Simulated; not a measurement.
Correlation energies from several functionals, in hartree. Species: Bh [Rn] 5f14 6d5 7s2; Rb4+ [Ar] 3d10 4s2 4p3; Si12+ [He]; Bi3+ [Hg]. Method: non-relativistic Kohn-Sham, exchange-only PBE, spin-polarised, spherical densities, point nucleus; computed with a radial shooting solver on a logarithmic mesh with Libxc functionals. Every spin shell is full or empty, so the densities are truly spherical. Functionals are evaluated on that one density, not self-consistently.

PW92: Bh -11.538; Rb4+ -3.1297; Si12+ -0.22137; Bi3+ -8.5218
Chachiyo: Bh -11.420; Rb4+ -3.0843; Si12+ -0.21920; Bi3+ -8.4316
LYP: Bh -5.9036; Rb4+ -1.6384; Si12+ -0.050195; Bi3+ -4.4171
P86: Bh -7.8051; Rb4+ -1.8765; Si12+ -0.10861; Bi3+ -5.6280
AM05: Bh -10.942; Rb4+ -2.8962; Si12+ -0.19294; Bi3+ -8.0376
OP (B88): Bh -5.8145; Rb4+ -1.5776; Si12+ -0.078951; Bi3+ -4.3366
SCAN: Bh -7.0470; Rb4+ -1.6500; Si12+ -0.044572; Bi3+ -5.0376
B95: Bh -8.7225; Rb4+ -2.0128; Si12+ -0.081172; Bi3+ -6.2480

Time and hardware: 4 timed runs behind this took 0.09 to 0.53 s of wall time each, on one thread (processor not recorded).
